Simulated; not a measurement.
Calculated with an electronic-structure code (gas phase, PBE0-D4/def2-TZVP geometries, no zero-point term in ΔE). CCSD(T)/CBS is the MP2 limit (def2-TZVPP, def2-QZVPP) plus CCSD(T) − MP2 in def2-TZVPP, frozen cores. This one scheme is used for every species. Each species was taken in one conformer, which may not be the lowest.

Consider the ligand exchange at the Si–O bond: `BO[SiH2]C` + `SS` → `C[SiH2]SS` + `BO`.

```csv
species,SCS-MP2/def2-QZVPP energy (Eh)
`BO[SiH2]C`,-431.30447
`SS`,-796.66747
`C[SiH2]SS`,-1126.20149
`BO`,-101.75932
```

(1) Work out ΔE.

(2) What do rigid-rotor, harmonic-oscillator terms from PBE0-D4/def2-TZVP frequencies (298.15 K, 1 bar) make of the CCSD(T)/CBS value? (An estimate is asked.)

Largest T1 diagnostic among the species: 0.014.

Results:

(1) ΔE = (-1126.20149) + (-101.75932) − (-431.30447) − (-796.66747) = 0.01113 Eh = +7.0 kcal/mol. CCSD(T)/CBS gives +5.9 kcal/mol.

(2) Computed: ΔZPE = +1.5 kcal/mol, ΔH = +7.6 kcal/mol, ΔS = -1 J/(mol·K), ΔG = +7.6 kcal/mol.

From PBE to PBE0 (25 % exact exchange), in def2-TZVPP and without D4, ΔE moves by +1.1 kcal/mol. In def2-TZVPP, CCSD(T) changes the Hartree–Fock value by −5.5 kcal/mol (the triples alone add −1.2 kcal/mol) and MP2 changes it by −6.6 kcal/mol.

Wall times of runs on species here (4 to 11 atoms): PBE0-D4/def2-TZVPP single point (4 runs), 0.65 to 6 s each; CCSD(T)/def2-TZVPP single point (4 runs), 2.1 s to 7.9 min each. They ran on 2 threads of various AMD EPYC and Arm Neoverse processors (where recorded). Some hosts were shared, and the program was a development build.
